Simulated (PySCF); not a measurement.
**Question.** Write Cartesian coordinates for `CC(C)(C)[C@@H]1COC1=O` as optimised with PBE0-D3(BJ)/def2-SVP.

**Answer.** 
```
atom  x, y, z in Å
C1    -1.0994   -1.3741   -0.3515
C2    -0.4295   -0.0384   -0.0178
C3    -1.1499    0.6353    1.1503
C4    -0.4689    0.8684   -1.2507
C5     1.0171   -0.3364    0.4012
C6     2.0209    0.7973    0.6402
O7     2.8606    0.2967   -0.4272
C8     1.9977   -0.7150   -0.7016
O9     2.0804   -1.5339   -1.5587
H10   -2.1372   -1.2151   -0.6830
H11   -0.5544   -1.8962   -1.1525
H12   -1.1248   -2.0357    0.5292
H13   -0.6890    1.6026    1.4071
H14   -1.1306    0.0008    2.0505
H15   -2.2043    0.8271    0.8964
H16   -1.5119    1.0690   -1.5394
H17    0.0105    1.8424   -1.0659
H18    0.0301    0.3962   -2.1111
H19    1.0205   -1.0865    1.2087
H20    1.6690    1.8140    0.4148
H21    2.5542    0.7855    1.6012
```

Orientation and origin are arbitrary. Atoms count from 1 in this order. Of the pairs four or more bonds apart, C8···H18 is among the closest relative to their van der Waals radii: 2.66 Å, 92 % of the sum of Bondi's values. The 4-membered ring C5–C6–O7–C8 has internal angles of 82.8° to 94.5°; it is planar, 0.01 Å rms from its mean plane, widest ring torsion 1°. The 3 C–O bonds span 1.188 Å (C8=O9, drawn double) to 1.447 Å (C6–O7, drawn single), a spread of 0.259 Å.

Bonds between heavy atoms (Å): C1–C2 1.531, C2–C3 1.529, C2–C4 1.531, C2–C5 1.535, C5–C6 1.533, C6–O7 1.447, O7–C8 1.358, C8=O9 1.188, C5–C8 1.523.

The calculation used PBE0-D3(BJ)/def2-SVP geometry optimisation, gas phase (PySCF 2.14.0).

Point group: C1 (no symmetry element, even within 0.4 Å). Whether it is a minimum is left open (no frequencies).

Time: 2.9 min of wall time; peak memory 0.77 GiB. Hardware: Intel Xeon at 2.70 GHz, one thread, on a shared host. This is the geometry optimisation.
